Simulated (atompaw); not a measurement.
Logarithmic derivatives: molybdenum, PAW (atompaw)

| Item | Value |
| --- | --- |
| Element | molybdenum (Mo) |
| Generator | atompaw 4.2.0.5 |
| Type | PAW |
| Functional | PBE |
| Relativity | scalar-relativistic |
| Frozen core | [Ar] 3d10 |
| Valence charge | 14 |
| Reference configuration | 4s2 4p6 4d6 5s0 5p0 |
| Partial waves | 4s (bound): rc 1.20 bohr; 5s (bound, empty): rc 2.15 bohr; 4p (bound): rc 1.60 bohr; 5p (bound, empty): rc 2.15 bohr; 4d (bound): rc 1.95 bohr; 4d channel at 1.1 Ry: rc 2.15 bohr |
| Local potential | troulliermartins scheme with l = 3 at -0.5 Ry, radius 2.10 bohr |
| Core correction | smooth core density matched at 1.35 bohr |
| Augmentation charge | sinc compensation charge, radius 1.85 bohr; PAW radius 2.15 bohr; waves and projectors: custom rrkj vanderbiltortho |

The phase is arctan(r·u′/u) with u = r·R(r), unwrapped; energies in Ry, scanned from -7 to 5 Ry. A pole is an energy at which the radial function vanishes at the test radius. The pseudo phase is shifted by a multiple of π to meet the all-electron one at the reference energy, and phase errors are pseudo minus all-electron; the curves can meet again beyond the range given. Levels narrower than the energy grid can be missing from the lists of poles.

```json
{"channel": "s", "radius (bohr)": "2.15", "reference energy (Ry)": "-0.25", "poles, all-electron": "-4.36", "poles, pseudo": "-4.36, 4.69", "unbroken range about the reference energy with phases within 0.05 rad": "below 4.3", "phase error 1 Ry above the reference energy (rad)": "-0.001"}
{"channel": "p", "radius (bohr)": "2.15", "reference energy (Ry)": "-0.06", "poles, all-electron": "-2.27", "poles, pseudo": "-2.27", "unbroken range about the reference energy with phases within 0.05 rad": "below 2.3", "phase error 1 Ry above the reference energy (rad)": "+0.001"}
{"channel": "d", "radius (bohr)": "2.15", "reference energy (Ry)": "-0.17", "poles, all-electron": "1.07", "poles, pseudo": "1.07", "unbroken range about the reference energy with phases within 0.05 rad": "the whole range", "phase error 1 Ry above the reference energy (rad)": "-0.000"}
```

Phases in the p channel:

```json
{"E (Ry)": "-7.00", "all-electron": "1.373", "pseudo": "1.374"}
{"E (Ry)": "-6.76", "all-electron": "1.368", "pseudo": "1.369"}
{"E (Ry)": "-6.52", "all-electron": "1.363", "pseudo": "1.364"}
{"E (Ry)": "-6.28", "all-electron": "1.357", "pseudo": "1.358"}
{"E (Ry)": "-6.04", "all-electron": "1.350", "pseudo": "1.351"}
{"E (Ry)": "-5.80", "all-electron": "1.343", "pseudo": "1.344"}
{"E (Ry)": "-5.56", "all-electron": "1.334", "pseudo": "1.335"}
{"E (Ry)": "-5.32", "all-electron": "1.325", "pseudo": "1.326"}
{"E (Ry)": "-5.08", "all-electron": "1.313", "pseudo": "1.314"}
{"E (Ry)": "-4.84", "all-electron": "1.300", "pseudo": "1.301"}
{"E (Ry)": "-4.60", "all-electron": "1.283", "pseudo": "1.284"}
{"E (Ry)": "-4.36", "all-electron": "1.262", "pseudo": "1.263"}
{"E (Ry)": "-4.12", "all-electron": "1.234", "pseudo": "1.235"}
{"E (Ry)": "-3.88", "all-electron": "1.193", "pseudo": "1.194"}
{"E (Ry)": "-3.64", "all-electron": "1.128", "pseudo": "1.129"}
{"E (Ry)": "-3.40", "all-electron": "1.003", "pseudo": "1.005"}
{"E (Ry)": "-3.16", "all-electron": "0.677", "pseudo": "0.680"}
{"E (Ry)": "-2.92", "all-electron": "-0.410", "pseudo": "-0.409"}
{"E (Ry)": "-2.68", "all-electron": "-1.246", "pseudo": "-1.246"}
{"E (Ry)": "-2.44", "all-electron": "-1.489", "pseudo": "-1.489"}
{"E (Ry)": "-2.20", "all-electron": "-1.594", "pseudo": "-1.594"}
{"E (Ry)": "-1.96", "all-electron": "-1.654", "pseudo": "-1.654"}
{"E (Ry)": "-1.72", "all-electron": "-1.696", "pseudo": "-1.696"}
{"E (Ry)": "-1.48", "all-electron": "-1.728", "pseudo": "-1.728"}
{"E (Ry)": "-1.24", "all-electron": "-1.756", "pseudo": "-1.756"}
{"E (Ry)": "-1.00", "all-electron": "-1.781", "pseudo": "-1.781"}
{"E (Ry)": "-0.76", "all-electron": "-1.805", "pseudo": "-1.805"}
{"E (Ry)": "-0.52", "all-electron": "-1.830", "pseudo": "-1.830"}
{"E (Ry)": "-0.28", "all-electron": "-1.856", "pseudo": "-1.856"}
{"E (Ry)": "-0.04", "all-electron": "-1.884", "pseudo": "-1.884"}
{"E (Ry)": "0.20", "all-electron": "-1.916", "pseudo": "-1.916"}
{"E (Ry)": "0.44", "all-electron": "-1.953", "pseudo": "-1.953"}
{"E (Ry)": "0.68", "all-electron": "-1.997", "pseudo": "-1.996"}
{"E (Ry)": "0.92", "all-electron": "-2.050", "pseudo": "-2.049"}
{"E (Ry)": "1.16", "all-electron": "-2.118", "pseudo": "-2.115"}
{"E (Ry)": "1.40", "all-electron": "-2.206", "pseudo": "-2.200"}
{"E (Ry)": "1.64", "all-electron": "-2.324", "pseudo": "-2.314"}
{"E (Ry)": "1.88", "all-electron": "-2.487", "pseudo": "-2.467"}
{"E (Ry)": "2.12", "all-electron": "-2.712", "pseudo": "-2.677"}
{"E (Ry)": "2.36", "all-electron": "-3.008", "pseudo": "-2.951"}
{"E (Ry)": "2.60", "all-electron": "-3.344", "pseudo": "-3.269"}
{"E (Ry)": "2.84", "all-electron": "-3.656", "pseudo": "-3.575"}
{"E (Ry)": "3.08", "all-electron": "-3.900", "pseudo": "-3.826"}
{"E (Ry)": "3.32", "all-electron": "-4.077", "pseudo": "-4.013"}
{"E (Ry)": "3.56", "all-electron": "-4.205", "pseudo": "-4.149"}
{"E (Ry)": "3.80", "all-electron": "-4.299", "pseudo": "-4.249"}
{"E (Ry)": "4.04", "all-electron": "-4.370", "pseudo": "-4.325"}
{"E (Ry)": "4.28", "all-electron": "-4.426", "pseudo": "-4.385"}
{"E (Ry)": "4.52", "all-electron": "-4.470", "pseudo": "-4.432"}
{"E (Ry)": "4.76", "all-electron": "-4.506", "pseudo": "-4.470"}
{"E (Ry)": "5.00", "all-electron": "-4.537", "pseudo": "-4.502"}
```

Cost: the atompaw run behind this needed 6.4 s of wall time on one thread (processor not recorded).
